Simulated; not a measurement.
Values are calculated unless marked as measured or tabulated.
Kinetic energies: the exact non-interacting value of the Kohn-Sham orbitals and orbital-free approximations, as 100 (|E| - |E exact|)/|E exact|, negative where the magnitude is too small. Species: Fr4+ [Hg] 6p3; N4+ [He] 2s1; Zn [Ar] 3d10 4s2; Am [Rn] 5f7 7s2; Sb [Kr] 4d10 5s2 5p3. Code: a radial shooting solver on a logarithmic mesh with Libxc functionals. Model: non-relativistic Kohn-Sham, LDA (Slater exchange, Perdew-Wang correlation), spin-polarised, spherical densities, point nucleus. Every spin shell is full or empty, so the densities are truly spherical. Functionals are evaluated on that one density, not self-consistently.

functional          Fr4+      N4+       Zn       Am       Sb
exact (hartree)  22460.1  47.7732  1774.69  27682.5  6306.91
Thomas-Fermi       -4.48    -9.95    -6.36    -4.35    -5.26
TF + vW           +29.92   +84.13   +42.91   +29.04   +35.98
TF + vW/9          -0.66    +0.51    -0.89    -0.64    -0.68
TF + vW/5          +2.40    +8.87    +3.49    +2.32    +2.99
LC94               +0.04    +0.31    -0.12    +0.04    +0.07
APBEK              +0.06    +0.27    -0.03    +0.06    +0.12
Perdew 92          -0.65    +0.53    -0.87    -0.64    -0.67
Thakkar            -0.79    +0.52    -0.57    -0.82    -0.58
LKT               +15.42   +55.55   +23.27   +14.92   +19.01
PG1               +12.01   +48.25   +18.42   +11.61   +14.92
DePristo-Kress     -0.19    -0.11    -0.21    -0.19    -0.10
Ernzerhof          -0.46    +3.30    -0.50    -0.45    -0.41

Timing: 5 timed runs behind this needed 0.06 to 0.32 s of wall time each (median 0.2 s), on one thread (processor not recorded).
